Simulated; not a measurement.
Cf30+, configuration [Xe] 4f14. Method: scalar-relativistic Kohn-Sham, PBE, spin-polarised, spherical densities, finite nucleus; Fermi nuclear charge, rms radius 5.84 fm (estimated from 0.836 A^(1/3) + 0.57 fm); computed with a radial shooting solver on a logarithmic mesh with Libxc functionals.

Normalised radial functions P(r) = r R(r), r in bohr:

```
   r/bohr * 5s, o 5p (the largest magnitude, 1.64, reaches the edge; | marks zero, & curves that meet)
 0.001124                             o   *
 0.001452                             o   *
  0.00189                             o    *
 0.002442                             |o   *
 0.003179                             |o    *
  0.00414                             |o    *
 0.005348                             | o   *
 0.006963                             | o  *
 0.008995                             |  o*
  0.01171                             | *  o
  0.01513                            *|     o
   0.0197                         *   |       o
  0.02565                      *      |       o
  0.03314                     *       |       o
  0.04315                       *     |    o
  0.05574                            *o
  0.07258                      o      |      *
  0.09375                  o          |           *
   0.1221                    o        |       *
    0.159                         *   |o
   0.2053              *              |           o
   0.2674               *             |              o
   0.3454                             |  &
   0.4497             o               |                     *
   0.5809   o                         |                          *
   0.7564        o                    |                *
    0.985                    o        |     *
    1.272                           o |*
    1.657                             &
```

5s: eigenvalue -1172.0 eV, 4 radial nodes at r = 0.0137, 0.0572, 0.148, 0.333 bohr, <r> = 0.557 bohr, 90 % of the charge inside 0.777 bohr. 5p: eigenvalue -1014.4 eV, 3 radial nodes at r = 0.0547, 0.156, 0.362 bohr, <r> = 0.610 bohr, 90 % of the charge inside 0.853 bohr.

The calculation behind this took 0.26 s of wall time on one thread (processor not recorded).
